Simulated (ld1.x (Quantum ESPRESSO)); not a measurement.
# Logarithmic derivatives: At (Z = 85), TM

At, norm-conserving Troullier–Martins (Kleinman–Bylander form), made with ld1.x (Quantum ESPRESSO) 7.5 (LDA (PZ), fully relativistic). Core [Xe] 4f14, reference 5d10 6s2 6p4 (charge +1). Waves: 6s (bound): rc 1.75 bohr; 6p (bound): rc 1.85 bohr; 5d (bound): rc 1.20 bohr. Local part: the d channel. Core correction: Bessel-smoothed model core inside 0.65 bohr.

Open shells are filled in proportion to 2j + 1 (rel_dist='average').

The phase is arctan(r·u′/u) with u = r·R(r), unwrapped; energies in Ry, scanned from -6 to 5 Ry. A pole is an energy at which the radial function vanishes at the test radius. The pseudo phase is shifted by a multiple of π to meet the all-electron one at the reference energy, and phase errors are pseudo minus all-electron; the curves can meet again beyond the range given. Levels narrower than the energy grid can be missing from the lists of poles.

**Question.** For each channel, where are the poles, and over which energies does the pseudopotential scatter like the atom?

**Answer.**

| channel | radius (bohr) | reference energy (Ry) | poles, all-electron | poles, pseudo | unbroken range about the reference energy with phases within 0.05 rad | phase error 1 Ry above the reference energy (rad) |
| --- | --- | --- | --- | --- | --- | --- |
| s | 1.99 | -2.06 | 1.44 | 1.26 | below 3.8 | -0.002 |
| p1/2 | 1.99 | -1.26 | 3.33 | -1.46, 3.69 | above -1.4 | +0.031 |
| p3/2 | 1.99 | -1.01 | 4.89 | -2.74, 4.88 | above -2.2 | +0.025 |
| d3/2 | 1.99 | -3.74 | -3.33 | -3.12 | not even at the reference energy | +0.037 |
| d5/2 | 1.99 | -3.45 | -2.98 | -3.12 | not even at the reference energy | -0.022 |

Note: ghost states, extra bound levels that the all-electron valence spectrum of the same l lacks: s at -115.4 eV, p3/2 at -38.0 eV, p1/2 at -20.0 eV. A true bound ghost makes a file unfit for plane-wave use. The potential misses its own reference levels by up to 2.4 eV, so it is not fit for use.

Phases in the p1/2 channel:

```csv
E (Ry),all-electron,pseudo
-6.00,1.307,4.438
-5.74,1.297,4.427
-5.48,1.286,4.415
-5.22,1.274,4.402
-4.96,1.260,4.388
-4.70,1.244,4.371
-4.44,1.226,4.351
-4.18,1.205,4.329
-3.92,1.180,4.303
-3.66,1.151,4.272
-3.40,1.115,4.234
-3.14,1.072,4.188
-2.88,1.017,4.130
-2.62,0.946,4.055
-2.36,0.852,3.956
-2.10,0.723,3.822
-1.84,0.544,3.638
-1.58,0.297,3.376
-1.32,-0.016,-0.014
-1.06,-0.352,-0.343
-0.80,-0.644,-0.622
-0.54,-0.866,-0.837
-0.28,-1.026,-0.995
-0.02,-1.141,-1.111
0.24,-1.226,-1.198
0.50,-1.292,-1.265
0.76,-1.343,-1.317
1.02,-1.384,-1.360
1.28,-1.419,-1.396
1.54,-1.447,-1.425
1.80,-1.472,-1.451
2.06,-1.493,-1.473
2.32,-1.512,-1.493
2.58,-1.529,-1.511
2.84,-1.545,-1.527
3.10,-1.559,-1.541
3.36,-1.572,-1.555
3.62,-1.584,-1.567
3.88,-1.596,-1.579
4.14,-1.607,-1.591
4.40,-1.618,-1.602
4.66,-1.629,-1.613
4.92,-1.640,-1.623
```

Time and hardware: the calculation behind this needed 3.1 s of wall time on one thread (processor not recorded).
